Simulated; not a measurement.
One composition, many first guesses: ZnCl2. Multiplicity 3 throughout.

Atoms are numbered as in this geometry, which each start damages in one way:

```xyz
3

Zn     0.0000     0.0000     0.0000
Cl     1.5190     0.3776    -1.4564
Cl    -1.5190    -0.3776     1.4564
```
Charge 0, spin multiplicity 3.

Calculation: PBE0/def2-TZVP, unrestricted as run.

```
                                          start                  first stationary point                                      final structure  point group  ΔE (kcal/mol)
-  --------------------------------------------  --------------------------------------  ---------------------------------------------------  -----------  -------------
A               bond Zn1-Cl2 stretched by 1.4 A                no bound minimum reached  separated ClZn + Cl (closest contact Zn···Cl 4.4 Å)          C∞v           18.4
B                all coordinates scaled by 1.25  saddle of order 3 (D∞h; mode on Zn/Cl)  separated ClZn + Cl (closest contact Zn···Cl 4.4 Å)          C∞v           18.4
C  every atom displaced at random, sigma 0.30 A                                 minimum                                           same bonds          C2v            0.0
D  every atom displaced at random, sigma 0.20 A                                 minimum                                           same bonds          C2v            0.0
E  every atom displaced at random, sigma 0.10 A                                 minimum                                           same bonds          C2v            0.0
```

A symmetric start tends to keep its symmetry and may stop on a saddle point; such points were followed down their imaginary modes. ΔE is the electronic energy of the final structure above the lowest one found. Bonds are judged by distance (1.2 times the sum of covalent radii, 1.32 for bridging hydrogen, 1.5 where pieces are held stiffly; atoms across a flat four-ring of two O, N, S or halogen bridges, and doubly bridged s-block atoms, are not joined). An optimiser finds the nearest stationary point, so a lower structure may exist.
The multiplicity was held at 3; other spin states were not compared, and one may lie lower.
A, B: Which piece holds the spin is not read from the run.
A, B: Distances between the pieces and their soft modes are only loosely converged.
